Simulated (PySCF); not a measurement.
Species: C4H10BNO.
Z-matrix (Å and degrees, PBE0-D3(BJ)/def2-SVP geometry), rows numbered from 1:
```
C 
C   1  1.3365
C   2  1.4961  1  123.50
C   2  1.5035  1  120.89  3  -178.59
O   4  1.4052  2  110.27  1  -130.51
B   5  1.3660  4  121.91  2  -172.88
N   6  1.4043  5  123.42  4    -0.39
H   1  1.0940  2  121.36  3  -178.77
H   1  1.0937  2  121.46  3     1.26
H   3  1.1009  2  109.94  1   122.64
H   3  1.1036  2  110.82  1  -119.84
H   3  1.0985  2  111.79  1     1.36
H   4  1.1104  2  108.52  1   109.17
H   4  1.1053  2  109.93  1    -7.96
H   6  1.2099  5  116.81  4   179.35
H   7  1.0096  6  121.38  5  -179.81
H   7  1.0109  6  124.90  5    -1.67
```

Computed with PySCF at B3LYP/def2-SVPD, non-relativistic, on one gas-phase PBE0-D3(BJ)/def2-SVP geometry that isn't relaxed in the solvent. The solvent is an IEF-PCM continuum (van der Waals radii × 1.2), and excitations are vertical TDDFT with non-equilibrium linear response and a frozen core. The model holds no explicit solvent molecules, cavitation or dispersion.

Gas-phase singlets (H = HOMO, L = LUMO):

```tsv
state	E (eV)	λ (nm)	f	leading configuration
S1	6.430	193	0.024	H→L+1 46%
S2	6.697	185	0.031	H-1→L 82%
S3	6.905	180	0.067	H-1→L+1 52%
S4	7.029	176	0.058	H→L+2 64%
S5	7.102	175	0.142	H→L+2 25%
```

Q: What are the lowest 5 singlets in cyclohexane (ε = 2.017)?

A: 
```tsv
state	E (eV)	λ (nm)	f	leading configuration	change by rank (eV)
S1	6.482	191	0.055	H→L+1 50%	+0.052
S2	6.716	185	0.052	H-1→L 77%	+0.019
S3	6.848	181	0.191	H→L 37%	-0.057
S4	7.012	177	0.184	H-1→L+1 50%	-0.017
S5	7.127	174	0.023	H→L+2 79%	+0.025
```

Q: How does the list change in water (ε = 78.36)?

A: 
```
state  E (eV)  λ (nm)      f  leading configuration  change by rank (eV)
   S1   6.589     188  0.048              H→L+1 63%               +0.159
   S2   6.725     184  0.045              H-1→L 74%               +0.028
   S3   6.896     180  0.164                H→L 39%               -0.009
   S4   7.023     177  0.233            H-1→L+1 50%               -0.006
   S5   7.204     172  0.040              H→L+2 91%               +0.102
```

Q: How do the frontier levels move from gas to water?

A: 
| orbital | gas (eV) | solvent (eV) | change (eV) |
| --- | --- | --- | --- |
| LUMO+2 | 0.78 | 0.84 | +0.06 |
| LUMO+1 | 0.18 | 0.34 | +0.16 |
| LUMO | -0.08 | -0.01 | +0.07 |
| HOMO | -7.07 | -7.07 | 0.00 |
| HOMO-1 | -7.68 | -7.56 | +0.12 |
| HOMO-2 | -8.64 | -8.66 | -0.02 |
| HOMO-3 | -8.99 | -8.92 | +0.07 |

The HOMO–LUMO gap goes from 6.99 to 7.07 eV. Rows go by rank; for LUMO, LUMO+1 and LUMO+2 the atom shares or the degeneracy differ between the runs, so the row needn't follow one orbital.

Run times: 3 timed runs behind this (TDDFT B3LYP/def2-SVPD; inputs of 17 atoms) took 73 to 94 s of wall time each, on one thread (processor not recorded).
